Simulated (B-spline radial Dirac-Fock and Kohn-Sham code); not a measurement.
# Magnetic form factor of the 3d shell of Th⁷¹⁺

System: the Th⁷¹⁺ ion in the configuration 1s2 2s2 2p6 3s2 3p6 3d1.

The run's input, task.json:

```json
{"items": [{
  "Z": 90,
  "q": 71,
  "cfg": [[1, 0, 2], [2, 0, 2], [2, 1, 6], [3, 0, 2], [3, 1, 6], [3, 2, 1]],
  "A": 232,
  "rrms": 5.7848,
  "do": ["scatter"],
  "s": [0.0, 0.05, 0.1, 0.15, 0.2, 0.25, 0.3, 0.35, 0.4, 0.45, 0.5, 0.6, 0.7, 0.8, 0.9, 1.0, 1.1, 1.2, 1.4, 1.6, 1.8, 2.0, 2.5, 3.0, 3.5, 4.0, 5.0, 6.0],
  "pz": [0, 0.1, 0.15, 0.22, 0.32, 0.47, 0.68, 1.0, 1.5, 2.2, 3.2, 4.7, 6.9, 10.0, 15.0, 22.0, 32.0, 47.0, 69.0, 100.0, 150.0],
  "hv_scatter": [1000, 2000, 5000, 8047.8, 20000, 30000, 50000, 200000]
}]}
```

Run with: `python xray_run.py task.json out`

Calculated with a radial finite-basis atomic code, using Dirac-Fock orbitals of the configuration average with a finite nucleus. ⟨j_K⟩ is the integral of the 3d radial density with the spherical Bessel function j_K(4πsr), s = sin θ/λ.

```
s (Å⁻¹)    ⟨j0⟩    ⟨j2⟩    ⟨j4⟩
      0  1.0000  0.0000  0.0000
   0.05  0.9996  0.0001  0.0000
    0.1  0.9986  0.0006  0.0000
   0.15  0.9968  0.0013  0.0000
    0.2  0.9943  0.0023  0.0000
   0.25  0.9910  0.0036  0.0000
    0.3  0.9871  0.0051  0.0000
   0.35  0.9825  0.0070  0.0000
    0.4  0.9772  0.0091  0.0000
   0.45  0.9713  0.0114  0.0001
    0.5  0.9646  0.0140  0.0001
    0.6  0.9495  0.0200  0.0002
    0.7  0.9319  0.0268  0.0003
    0.8  0.9120  0.0345  0.0005
    0.9  0.8899  0.0430  0.0008
      1  0.8659  0.0520  0.0012
    1.1  0.8400  0.0616  0.0017
    1.2  0.8126  0.0717  0.0024
    1.4  0.7538  0.0926  0.0042
    1.6  0.6911  0.1140  0.0067
```

Radial moments of the shell: ⟨r²⟩ = 0.01953, ⟨r⁴⟩ = 0.0006336, ⟨r⁶⟩ = 3.078e-05 in powers of bohr.
